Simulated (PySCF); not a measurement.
## Computed vibrations of [Ce(CN)2]2+

[Ce(CN)2]2+ (singlet). PySCF 2.14.0, RKS PBE0, Ce lcecp-2-SVP with ECP46, C def2-SVP, N def2-SVP; non-relativistic Hamiltonian with scalar-relativistic core potentials where named; density fitting; no spin-orbit coupling. Central differences of gradients.

```xyz
5

Ce    0.0000    0.0000   -0.5059
C     1.6609    0.0000    0.9243
N     2.5176    0.0000    1.7352
C    -1.6609    0.0000    0.9243
N    -2.5176    0.0000    1.7352
```

Run from Python with OMP_NUM_THREADS=2. Where DIIS fails, smearing, a level shift and second-order steps follow.
It took 73 s on 2 threads of Arm Neoverse V1, with other jobs on the host.

**Question.** What are the harmonic wavenumbers and infrared intensities?

**Answer.** Modes are labelled in C2v; negative numbers are unstable modes, those under 60 cm⁻¹ near the noise; a finer grid moves soft modes by up to 10 cm⁻¹.
| cm⁻¹ | km/mol | symmetry |
| --- | --- | --- |
| 53 | 2.5 | a1 |
| 118 | 0.0 | a2 |
| 125 | 5.7 | b1 |
| 147 | 1.0 | b2 |
| 170 | 1.6 | a1 |
| 473 | 88.4 | b2 |
| 480 | 27.8 | a1 |
| 2188 | 821.9 | b2 |
| 2210 | 302.8 | a1 |

**Question.** Is this a minimum?

**Answer.** Yes, within the noise of the softest modes. Ideal gas at 298.15 K and 1 bar: S = 358.4 J/(mol K), Cp = 84.5 J/(mol K), H − H(0 K) = 20.3 kJ/mol (rigid rotor, harmonic modes, spin degeneracy alone; the modes under 60 cm⁻¹ make these uncertain).
